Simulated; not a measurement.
Cost and result up the ladder for Mo(CH)Cl3 (CHCl₃Mo) (6 atoms). Charge 0, multiplicity 1. Geometry: PBE0-D4/def2-SVP.

| atom | x (Å) | y (Å) | z (Å) |
| --- | --- | --- | --- |
| Mo1 | 0.046 | 0.172 | 0.449 |
| C2 | -0.115 | -0.433 | -1.130 |
| H3 | -0.219 | -0.823 | -2.147 |
| Cl4 | -1.598 | 1.712 | 0.598 |
| Cl5 | 2.137 | 1.021 | 0.482 |
| Cl6 | -0.251 | -1.650 | 1.749 |

The program on 4 threads of Arm Neoverse V2 on a shared host. Times are rough, and most runs start from the orbitals of an earlier one. No level here is sound enough to serve as a yardstick. Binding counts from free atoms at the same level (Mo septet, C triplet, H doublet, Cl doublet; other spins of the atoms weren't run), without zero-point energy or a counterpoise term.

In the def2 sets Mo takes a core potential; there is no spin–orbit coupling. B3LYP takes the VWN-RPA correlation.

Run but left out: HF/STO-3G, B2PLYP/def2-TZVP (restricted singlet, unstable in another Hartree–Fock run and untested here); CCSD(T)/def2-TZVP (restricted singlet, unstable towards broken spin symmetry).

```json
{"level": "LDA (SPW92)/def2-TZVP", "functions": "188", "wall time": "0.95 s", "binding energy per atom (eV)": "4.36", "remarks": "restricted SCF unstable in HF"}
{"level": "PBE-D4/def2-SVP", "functions": "104", "wall time": "0.95 s", "binding energy per atom (eV)": "3.85", "remarks": "restricted SCF unstable in HF"}
{"level": "PBE0-D4/def2-SVP", "functions": "104", "wall time": "1.4 s", "binding energy per atom (eV)": "3.55", "remarks": "restricted SCF unstable in HF"}
{"level": "PBE-D4/def2-TZVP", "functions": "188", "wall time": "1.6 s", "binding energy per atom (eV)": "3.81", "remarks": "–"}
{"level": "revPBE-D4/def2-TZVP", "functions": "188", "wall time": "1.8 s", "binding energy per atom (eV)": "3.69", "remarks": "restricted SCF unstable in HF"}
{"level": "BLYP-D4/def2-TZVP", "functions": "188", "wall time": "1.9 s", "binding energy per atom (eV)": "3.74", "remarks": "restricted SCF unstable in HF"}
{"level": "PBE-D4/def2-TZVPD", "functions": "224", "wall time": "2.5 s", "binding energy per atom (eV)": "3.81", "remarks": "restricted SCF unstable in HF"}
{"level": "PBE0-D4/def2-TZVP", "functions": "188", "wall time": "2.7 s", "binding energy per atom (eV)": "3.54", "remarks": "restricted SCF unstable in HF"}
{"level": "B3LYP-D4/def2-TZVP", "functions": "188", "wall time": "2.8 s", "binding energy per atom (eV)": "3.57", "remarks": "restricted SCF unstable in HF"}
{"level": "PBE0-D4/def2-TZVPD", "functions": "224", "wall time": "3.7 s", "binding energy per atom (eV)": "3.54", "remarks": "restricted SCF unstable in HF"}
{"level": "r2SCAN-D4/def2-TZVP (with forces)", "functions": "188", "wall time": "4.6 s", "binding energy per atom (eV)": "3.60", "remarks": "restricted SCF unstable in HF"}
{"level": "r2SCANh-D4/def2-TZVP", "functions": "188", "wall time": "4.9 s", "binding energy per atom (eV)": "3.51", "remarks": "restricted SCF unstable in HF"}
{"level": "r2SCAN-D4/def2-TZVPD", "functions": "224", "wall time": "5.5 s", "binding energy per atom (eV)": "3.60", "remarks": "restricted SCF unstable in HF"}
{"level": "ωB97X-V/def2-TZVP", "functions": "188", "wall time": "7.5 s", "binding energy per atom (eV)": "3.58", "remarks": "restricted SCF unstable in HF"}
```
